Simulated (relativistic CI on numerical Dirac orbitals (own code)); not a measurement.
Og3+: what numerical and physical settings do to a radial Dirac CI calculation

Reference input:

```
atom Og  Z=118  charge=3  electrons=115
nucleus A=295  rms_radius_fm=6.1352
hamiltonian dirac-coulomb  breit=on  qed=on  c_scale=1
orbitals kli  potential=per-configuration
slater_scale 1
correlation none
mixing on
grid step=0.0125 r_max=80.9
scf mixing=0.4 start=green max_iterations=150 tolerance=2e-08 node_fill=0.05
configurations
  [Rn] 5f14 6d10 7s2 7p3
  [Rn] 5f14 6d10 7s2 7p2 7d
end
```

Computed lowest total energy -54637.28423 Ha, first excitation 92234.2 cm⁻¹, 25 SCF steps. Runs with settings changed; * marks those that are bad on purpose (the QED terms keep the true α when c is scaled):

| Changed | Outcome | Lowest level | ΔE (Ha) | First excitation (cm⁻¹) | SCF steps | Message |
| --- | --- | --- | --- | --- | --- | --- |
| QED terms off, Breit term off, node fill of the KLI weights 0 | converged | 7p3 2P°_3/2 | -167 | 93169.8 | 24 |  |
| iteration limit 20 | converged | 7p3 2P°_3/2 | 0 | 92234.2 | 25 |  |
| QED terms off | converged | 7p3 2P°_3/2 | -68.3 | 92331.2 | 25 |  |
| speed of light × 1.25, SCF mixing 0.1 | converged | 7p3 4S°_3/2 | 4050 | 36880.1 | 30 |  |
| iteration limit 2 * | not converged |  |  |  | 2 | SCF of 1s2 2s2 2p6 3s2 3p6 3d10 4s2 4p6 4d10 4f14 5s2 5p6 5d10 5f14 6s2 6p6 6d10 7s2 7p3 did not converge |
| Slater scale 2 * | converged | 7p3 2P°_3/2 | 8.36e-05 | 84958.4 | 25 |  |

With so few configurations and no correlation, terms lie too far apart (by 10 to 50 % near neutrality), their order can be wrong, and levels of other configurations are missing.
